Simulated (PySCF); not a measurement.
Intended: C3H5, charge +1, singlet, geometry from GFN2-xTB (a state made from the parent by changing its charge), CASSCF(6,5)/6-31G (PySCF).

Here is a job for PySCF.
```python
from pyscf import gto, scf, mcscf
import numpy

mol = gto.Mole()
mol.atom = '''
    C     1.33510250   -0.09528060    0.22673874
    C     0.09985543   -0.00933507    0.01502409
    C    -1.26162943    0.07662158   -0.21991655
    H     1.84969418   -1.01927691    0.48063991
    H     2.03814019    0.73212016    0.18516993
    H    -1.53115551    1.14594566   -0.22168693
    H    -1.55586223   -0.34409227   -1.18535182
    H    -1.84078752   -0.34673202    0.61015123
'''
mol.basis = '6-31g'
mol.charge = 1
mol.verbose = 4
mol.build()

mf = scf.RHF(mol)
mf.kernel()
mc = mcscf.CASSCF(mf, 6, 5)
mc.fix_spin_(ss=0.0)
mc.kernel()
occ = numpy.linalg.eigvalsh(mc.fcisolver.make_rdm1(mc.ci, mc.ncas, mc.nelecas))[::-1]
ss = mc.fcisolver.spin_square(mc.ci, mc.ncas, mc.nelecas)[0]
print('natural occupations', occ.round(4), ' <S^2>', round(ss, 4))
```

The log (banner, timings and long lists left out):

```
initial guess = minao
damping factor = 0
level_shift factor = 0
DIIS = <class 'pyscf.scf.diis.CDIIS'>
diis_start_cycle = 1
diis_space = 8
diis_damp = 0
SCF conv_tol = 1e-09
SCF conv_tol_grad = None
SCF max_cycles = 50
direct_scf = True
direct_scf_tol = 1e-13
Set gradient conv threshold to 3.16228e-05
Initial guess from minao.
init E= -116.990201128112
  HOMO = -0.270826855461705  LUMO = -0.0475773851881027  gap/eV = 6.07493
cycle= 1 E= -116.047102973698  delta_E= 0.943  |g|= 0.442  |ddm|= 2.34
  HOMO = -0.717699666033619  LUMO = -0.277814536226778  gap/eV = 11.96988
cycle= 2 E= -116.108108442641  delta_E= -0.061  |g|= 0.199  |ddm|= 0.914
  HOMO = -0.662298382082545  LUMO = -0.194902485479945  gap/eV = 12.71849
cycle= 3 E= -116.119341812975  delta_E= -0.0112  |g|= 0.0564  |ddm|= 0.195
  HOMO = -0.656911362963164  LUMO = -0.189819119618772  gap/eV = 12.71023
cycle= 4 E= -116.120929046782  delta_E= -0.00159  |g|= 0.0217  |ddm|= 0.118
  HOMO = -0.661297970070717  LUMO = -0.189852401568634  gap/eV = 12.82869
cycle= 5 E= -116.121191206706  delta_E= -0.000262  |g|= 0.00787  |ddm|= 0.0283
  HOMO = -0.661085329985638  LUMO = -0.188043090887054  gap/eV = 12.87213
cycle= 6 E= -116.121268631239  delta_E= -7.74e-05  |g|= 0.00152  |ddm|= 0.0222
  HOMO = -0.661118050482948  LUMO = -0.18776264062943  gap/eV = 12.88066
cycle= 7 E= -116.121270554986  delta_E= -1.92e-06  |g|= 0.000279  |ddm|= 0.00377
  HOMO = -0.661095450903187  LUMO = -0.187735460902502  gap/eV = 12.88078
cycle= 8 E= -116.121270591458  delta_E= -3.65e-08  |g|= 8.45e-05  |ddm|= 0.000437
  HOMO = -0.661099346631502  LUMO = -0.187739522966985  gap/eV = 12.88078
cycle= 9 E= -116.121270595748  delta_E= -4.29e-09  |g|= 2.07e-05  |ddm|= 0.000158
  HOMO = -0.661097354880542  LUMO = -0.187737549263582  gap/eV = 12.88078
cycle= 10 E= -116.121270596024  delta_E= -2.76e-10  |g|= 2.59e-06  |ddm|= 7.55e-05
  HOMO = -0.661097420798082  LUMO = -0.187737794096897  gap/eV = 12.88077
Extra cycle  E= -116.121270596029  delta_E= -4.77e-12  |g|= 1.16e-06  |ddm|= 6.46e-06
converged SCF energy = -116.121270596029
Traceback (most recent call last):
  File "input.py", line 24, in <module>
  File "site-packages/pyscf/mcscf/mc1step.py", line 870, in kernel
  File "site-packages/pyscf/mcscf/casci.py", line 875, in check_sanity
  File "site-packages/pyscf/mcscf/casci.py", line 825, in ncore
AssertionError
```

Problem. Find the mistake and give the fix.

Solution. The numbers of orbitals and electrons are swapped; PySCF takes orbitals first. The run stops with an error: `AssertionError`. Mend: CASSCF(mf, 5, 6).
```diff
 mf.kernel()
-mc = mcscf.CASSCF(mf, 6, 5)
+mc = mcscf.CASSCF(mf, 5, 6)
 mc.fix_spin_(ss=0.0)
```
The mended run converges to -116.17644 Eh.
